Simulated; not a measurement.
A nudged elastic band was laid between two geometries of C2H5NSi (9 atoms, charge 0, multiplicity 1).

Method: RKS BHLYP-D4/STO-3G.

```json
{
  "movable images": "5",
  "climbing image": "yes",
  "spring": "5.0 eV/Å²",
  "optimiser": "quadratic models (default)",
  "start path": "through a guess of the saddle point",
  "force threshold": "0.05 eV/Å",
  "iteration limit": "60",
  "end points": "relaxed"
}
```

First end point:

```xyz
9
Properties=species:S:1:pos:R:3
C -0.852 1.267 -1.439
Si 0.544 0.523 -1.250
C 0.852 -0.563 0.287
N -0.254 -0.674 1.291
H -1.514 1.915 -2.008
H 1.098 -1.579 -0.044
H 1.736 -0.186 0.813
H -1.103 -1.002 0.775
H -0.506 0.300 1.576
```

Last end point:

```xyz
9
Properties=species:S:1:pos:R:3
C -1.856 1.406 -0.936
Si -0.235 0.794 -1.124
C 0.630 -0.354 0.110
N -0.123 -0.764 1.342
H 0.547 1.152 -2.272
H 0.926 -1.275 -0.408
H 1.561 0.119 0.444
H -1.022 -1.193 1.023
H -0.427 0.114 1.822
```

What changes between the two ends?

Bonds broken: C1–H5. Bonds formed: Si2–H5.

Give the energies along the band, and the barrier.

The run converged. The highest image is number 4 of 0 to 6, 2.50 eV above the first end and 0.60 eV above the last; the last end lies 1.90 eV above the first. Neighbouring images differ by up to 1.2 eV, so the band resolves the path poorly. A vibrational analysis at the climbing image gives 3 clearly imaginary modes (645i, 115i, 99i cm⁻¹): a point of higher order, so a lower path passes nearby. The orbitals stay closed-shell, which can raise the energy where a bond breaks towards radicals; this wasn't checked here. Limits of this set-up: minimal basis.

```json
{"image": "0", "path coordinate (Å)": "0.00", "energy (eV)": "0.00", "C1–H5 (Å)": "1.09", "Si2–H5 (Å)": "2.60"}
{"image": "1", "path coordinate (Å)": "0.83", "energy (eV)": "0.13", "C1–H5 (Å)": "1.09", "Si2–H5 (Å)": "2.55"}
{"image": "2", "path coordinate (Å)": "1.66", "energy (eV)": "0.59", "C1–H5 (Å)": "1.08", "Si2–H5 (Å)": "2.42"}
{"image": "3", "path coordinate (Å)": "2.48", "energy (eV)": "1.79", "C1–H5 (Å)": "1.13", "Si2–H5 (Å)": "1.98"}
{"image": "4", "path coordinate (Å)": "3.31", "energy (eV)": "2.50", "C1–H5 (Å)": "1.64", "Si2–H5 (Å)": "1.51"}
{"image": "5", "path coordinate (Å)": "4.01", "energy (eV)": "2.06", "C1–H5 (Å)": "2.41", "Si2–H5 (Å)": "1.43"}
{"image": "6", "path coordinate (Å)": "4.71", "energy (eV)": "1.90", "C1–H5 (Å)": "2.76", "Si2–H5 (Å)": "1.43"}
```

What is the geometry of the highest image?


```xyz
9
Properties=species:S:1:pos:R:3:forces:R:3
C -1.442 1.769 -1.827 0.00 -0.01 0.01
Si -0.477 0.758 -0.900 -0.01 0.01 -0.02
C 0.598 -0.388 0.186 -0.01 -0.02 0.04
N 0.005 -0.894 1.462 -0.01 0.03 -0.04
H 0.095 1.309 -2.190 0.00 0.00 0.00
H 0.887 -1.260 -0.412 0.00 -0.01 -0.01
H 1.522 0.144 0.440 0.01 0.01 0.00
H -0.891 -1.377 1.222 0.01 0.00 0.01
H -0.297 -0.062 2.019 0.00 -0.01 0.00
```

The band took 11 iterations and of the order of 80 core-seconds.

Time of the run: 81 s on 1 thread of Arm Neoverse V1, with other jobs on the host, peak memory 0.09 GiB.
